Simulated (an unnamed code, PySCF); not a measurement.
Species: C4H5, charge 0, multiplicity 2. 
Structure (B3LYP-D3(BJ)/def2-TZVP (unnamed code) minimum search):
```
C
C 1 1.2736
C 1 1.4629 2 162.35
H 3 1.0922 1 109.86 2 0.00
H 3 1.0926 4 108.41 1 -121.58
H 3 1.0926 4 108.41 5 -116.84
C 2 1.4831 1 71.39 3 180.00
H 7 1.0882 2 120.64 1 -101.57
H 7 1.0882 8 114.89 2 158.12
```
Charge 0, spin multiplicity 2.

Total electronic energies in hartree. Conventions: valence correlation only, UHF/UKS for unpaired electrons, spin-orbit terms neglected. No relativistic terms. Basis-set limits of correlation are two-point, X^-3; Hartree-Fock from the larger set. [CCSD(T)-MP2]/basis is that difference in the basis named.

```tsv
level	program	energy (Eh)
HF/cc-pVTZ	unnamed code	-154.27323
HF/cc-pwCVTZ	unnamed code	-154.27468
HF/def2-TZVPD	PySCF	-154.27641
r2SCANh/def2-TZVPD	unnamed code	-155.21586
r2SCAN0/def2-TZVPD	unnamed code	-155.20593
CAM-B3LYP-D4/def2-TZVPD	unnamed code + dftd4	-155.22815
CAM-B3LYP/def2-TZVPD	unnamed code	-155.22403
B2GP-PLYP/def2-TZVPD	unnamed code	-155.13444
MP2/cc-pVDZ	unnamed code	-154.74358
MP2/aug-cc-pVTZ	unnamed code	-154.90678
RI-MP2/aug-cc-pVTZ	unnamed code	-154.90660
CCSD(T)/6-31G	unnamed code	-154.53819
CCSD(T)/cc-pVDZ	unnamed code	-154.81093
CCSD(T) with core electrons/cc-pwCVTZ	unnamed code	-155.16746
RI-MP2/CBS(aug-cc-pVTZ,aug-cc-pVQZ)+[CCSD(T)-MP2]/aug-cc-pVTZ	unnamed code	-155.0424
```

Totals of different functionals don't rank their quality; only differences between species are comparable.
